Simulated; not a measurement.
Reactions of `O[SiH2][Si](O)(Cl)Cl`.

Gas-phase electronic energies from the program, PBE0-D4/def2-TZVP geometries. CBS: MP2 limit from def2 TZ/QZ plus the TZ coupled-cluster correction, frozen cores. This one scheme is used for every species, atoms too. DFT in def2-TZVPP. B3LYP here is the variant with VWN-RPA as its local correlation; programs differ in this. Open shells (•) are unrestricted, without spin–orbit coupling. Spin–orbit coupling would lower the free atoms: a little for Cl, O, Si. One conformer a species, not always the lowest.

```json
{"reaction": "`O[SiH2][Si](O)(Cl)Cl` + `C1[O][AlH][SiH2]1` → `O[SiH2][SiH](Cl)Cl` + `[OH][Al]1[O]C[SiH2]1`", "ωB97M-V (kcal/mol)": "-6.4", "ωB97X-V (kcal/mol)": "-6.4", "r2SCAN-D4 (kcal/mol)": "-7.3", "B3LYP-D4 (kcal/mol)": "-6.7", "CCSD(T)/CBS(def2) (kcal/mol)": "-7.4"}
{"reaction": "`O[SiH2][Si](O)(Cl)Cl` + `[OH][AlH2]` → `O[SiH2][O][AlH2]` + `O[SiH](Cl)Cl`", "ωB97M-V (kcal/mol)": "-34.6", "ωB97X-V (kcal/mol)": "-33.3", "r2SCAN-D4 (kcal/mol)": "-32.8", "B3LYP-D4 (kcal/mol)": "-32.7", "CCSD(T)/CBS(def2) (kcal/mol)": "-34.3"}
{"reaction": "`O[SiH2][Si](O)(Cl)Cl` → 2 Cl• + 4 H• + 2 O• + 2 Si•", "ωB97M-V (kcal/mol)": "849.0", "ωB97X-V (kcal/mol)": "850.4", "r2SCAN-D4 (kcal/mol)": "849.1", "B3LYP-D4 (kcal/mol)": "837.2", "CCSD(T)/CBS(def2) (kcal/mol)": "850.3"}
{"reaction": "`O[SiH2][Si](O)(Cl)Cl` + H₂O → `O[Si](O)(Cl)Cl` + silanol", "ωB97M-V (kcal/mol)": "-28.7", "ωB97X-V (kcal/mol)": "-27.5", "r2SCAN-D4 (kcal/mol)": "-27.4", "B3LYP-D4 (kcal/mol)": "-26.2", "CCSD(T)/CBS(def2) (kcal/mol)": "-27.1"}
{"reaction": "`O[SiH2][Si](O)(Cl)Cl` → `O[SiH](Cl)Cl` + `O[SiH]`", "ωB97M-V (kcal/mol)": "39.4", "ωB97X-V (kcal/mol)": "44.3", "r2SCAN-D4 (kcal/mol)": "46.2", "B3LYP-D4 (kcal/mol)": "41.7", "CCSD(T)/CBS(def2) (kcal/mol)": "41.7"}
{"reaction": "`O[SiH2][Si](O)(Cl)Cl` + `N[Si](O)(O)O` → `O[SiH2]N[Si](O)(O)O` + `O[SiH](Cl)Cl`", "ωB97M-V (kcal/mol)": "-22.8", "ωB97X-V (kcal/mol)": "-21.2", "r2SCAN-D4 (kcal/mol)": "-20.7", "B3LYP-D4 (kcal/mol)": "-20.3", "CCSD(T)/CBS(def2) (kcal/mol)": "-22.0"}
{"reaction": "`O[SiH2][Si](O)(Cl)Cl` → `O[Si](O)(Cl)[SiH2]Cl`", "ωB97M-V (kcal/mol)": "-4.2", "ωB97X-V (kcal/mol)": "-4.3", "r2SCAN-D4 (kcal/mol)": "-4.3", "B3LYP-D4 (kcal/mol)": "-4.0", "CCSD(T)/CBS(def2) (kcal/mol)": "-4.4"}
{"reaction": "`O[SiH2][Si](O)(Cl)Cl` + `NC(O)(F)F` → `O[SiH2]C(O)(F)F` + `N[Si](O)(Cl)Cl`", "ωB97M-V (kcal/mol)": "-19.1", "ωB97X-V (kcal/mol)": "-17.1", "r2SCAN-D4 (kcal/mol)": "-17.0", "B3LYP-D4 (kcal/mol)": "-17.8", "CCSD(T)/CBS(def2) (kcal/mol)": "-18.9"}
{"reaction": "`O[SiH2][Si](O)(Cl)Cl` + `CN[SiH3]` → `CN([SiH3])[SiH2]O` + `O[SiH](Cl)Cl`", "ωB97M-V (kcal/mol)": "-20.8", "ωB97X-V (kcal/mol)": "-19.0", "r2SCAN-D4 (kcal/mol)": "-18.6", "B3LYP-D4 (kcal/mol)": "-18.3", "CCSD(T)/CBS(def2) (kcal/mol)": "-20.6"}
{"reaction": "`O[SiH2][Si](O)(Cl)Cl` + `BN` → `BN[SiH2]O` + `O[SiH](Cl)Cl`", "ωB97M-V (kcal/mol)": "-16.6", "ωB97X-V (kcal/mol)": "-15.2", "r2SCAN-D4 (kcal/mol)": "-14.4", "B3LYP-D4 (kcal/mol)": "-14.0", "CCSD(T)/CBS(def2) (kcal/mol)": "-16.5"}
```

Largest T1 diagnostic: 0.016, for `O[SiH]`.

Wall times of runs on species here (3 to 14 atoms): PBE0-D4/def2-TZVPP single point (21 runs), 0.2 to 10 s each on 2 to 4 threads, plus one NVIDIA H100 GPU for 4 of the runs; r2SCAN-D4/def2-TZVPP single point (21 runs), 0.45 to 12 s each on 2 to 4 threads, plus one NVIDIA H100 GPU for 4 of the runs; B97M-V/def2-TZVPP single point (15 runs), 0.55 to 14 s each on 2 to 4 threads; wB97M-V/def2-TZVPP single point (21 runs), 0.55 to 17 s each on 2 to 4 threads, plus one NVIDIA H100 GPU for 4 of the runs; PBE0-D4/def2-TZVP relaxation (21 runs), 0.8 s to 1.9 min each on 2 to 4 threads, plus one NVIDIA H100 GPU for 5 of the runs; PBE0-D4/def2-TZVP vibrational analysis (14 runs), 0.8 s to 2.8 min each on 2 to 4 threads. They ran on various AMD EPYC, Arm Neoverse and Intel Xeon processors (where recorded). Some hosts and some GPUs were shared with other jobs. The program was a development build.
